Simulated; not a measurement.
`[SiH3][GeH2][SH]` + `OCCCS` → `O[CH2][GeH2][SiH3]` + `SCCS`  (formal exchange of groups at a Ge–S bond)

Program: an electronic-structure code. Geometries: PBE0-D4/def2-TZVP. ΔE: electronic, gas phase. CBS: MP2 limit from def2 TZ/QZ plus the TZ coupled-cluster correction, frozen cores. This one scheme is used for every species. DFT in def2-TZVPP. B3LYP here is the variant with VWN-RPA as its local correlation; programs differ in this. For Ge outer-core shells are correlated without core-valence functions, which leaves a few kJ/mol of doubt a bond. Scalar relativity is left out up to krypton. One conformer a species, not always the lowest.

`[SiH3][GeH2][SH]`:

```xyz
9

Si    0.287    1.301    0.876
Ge   -0.412   -0.750   -0.105
S     0.684   -0.912   -2.043
H     1.757    1.279    1.087
H    -0.396    1.474    2.185
H    -0.070    2.431   -0.019
H    -1.929   -0.771   -0.375
H    -0.062   -1.961    0.781
H     0.140   -2.090   -2.389
```

`OCCCS`:

Cartesian coordinates in Å:
```
O -1.376 -0.574 2.008
C -1.195 -0.229 0.652
C 0.262 0.003 0.293
C 0.447 0.286 -1.185
S 2.148 0.683 -1.661
H -1.048 0.148 2.550
H -1.596 -1.069 0.078
H -1.792 0.656 0.386
H 0.659 0.844 0.872
H 0.840 -0.880 0.581
H 0.088 -0.547 -1.794
H -0.128 1.167 -1.484
H 2.692 -0.488 -1.294
```

`O[CH2][GeH2][SiH3]`:

```xyz
12

O     1.580   -0.826    1.952
C     1.027    0.109    1.047
Ge   -0.323   -0.820   -0.053
Si   -1.290    0.704   -1.608
H     2.239   -0.381    2.491
H     1.787    0.532    0.377
H     0.536    0.943    1.566
H    -1.412   -1.397    0.870
H     0.353   -1.983   -0.801
H    -2.311    0.021   -2.446
H    -0.242    1.266   -2.504
H    -1.944    1.833   -0.891
```

`SCCS`:

```xyz
10

S    -0.005   -1.225   -1.508
C    -0.691   -0.636    0.058
C     0.247    0.230    0.876
S     0.655    1.824    0.124
H    -0.085   -0.053   -2.159
H    -0.924   -1.547    0.618
H    -1.631   -0.118   -0.135
H     1.170   -0.304    1.106
H    -0.232    0.486    1.826
H     1.495    1.343   -0.806
```

```json
{"level": "ωB97X-V", "ΔE (kcal/mol)": "21.4"}
{"level": "PBE", "ΔE (kcal/mol)": "20.6"}
{"level": "B3LYP", "ΔE (kcal/mol)": "21.9"}
{"level": "MP2/def2-TZVPP", "ΔE (kcal/mol)": "21.2"}
{"level": "SCS-MP2/def2-TZVPP", "ΔE (kcal/mol)": "21.5"}
{"level": "CCSD(T)/def2-TZVPP", "ΔE (kcal/mol)": "21.4"}
{"level": "HF/CBS(def2)", "ΔE (kcal/mol)": "25.5"}
{"level": "CCSD/CBS(def2)", "ΔE (kcal/mol)": "21.4"}
```

Problem. What does CCSD(T)/CBS give? (Best estimate.)

Solution. The calculation gave: +20.9 kcal/mol. The listed levels differ from it by 0.5, -0.3, 1.0, 0.3, 0.6, 0.5, 4.6, 0.5 kcal/mol.

Largest T1 diagnostic among the species: 0.012.

From PBE to PBE0 (25 % exact exchange), in def2-TZVPP and without D4, ΔE moves by +1.3 kcal/mol. The D4 term adds −0.9 kcal/mol with B3LYP and −0.4 kcal/mol with PBE0; it sums over pairs of atoms, weighted by their polarisabilities, and B3LYP, whose exchange is more repulsive, gets the larger term. In def2-TZVPP, CCSD(T) changes the Hartree–Fock value by −4.1 kcal/mol (the triples alone add −0.6 kcal/mol) and MP2 changes it by −4.2 kcal/mol.

CCSD(T)/CBS has its own doubt, a few kJ/mol and more with outer-core shells, so smaller differences from it don't rank the levels.

Wall-clock times of runs on species here (9 to 13 atoms): PBE0-D4/def2-TZVPP single point (4 runs), 2.7 to 4.6 s each on 2 to 4 threads; wB97X-V/def2-TZVPP single point (4 runs), 7 to 12 s each on 2 to 4 threads; PBE0-D4/def2-TZVP relaxation (4 runs), 19 to 47 s each on 2 to 4 threads, plus one NVIDIA H100 GPU for one of the runs; CCSD(T)/def2-TZVPP single point (4 runs), 15 s to 4.4 min each on 2 to 4 threads, plus one NVIDIA H100 GPU for one of the runs; PBE0-D4/def2-TZVP vibrational analysis, 2.8 min on 2 threads. They ran on various AMD EPYC, Arm Neoverse and Intel Xeon processors. The hosts and some GPUs were shared with other jobs. The program was a development build.
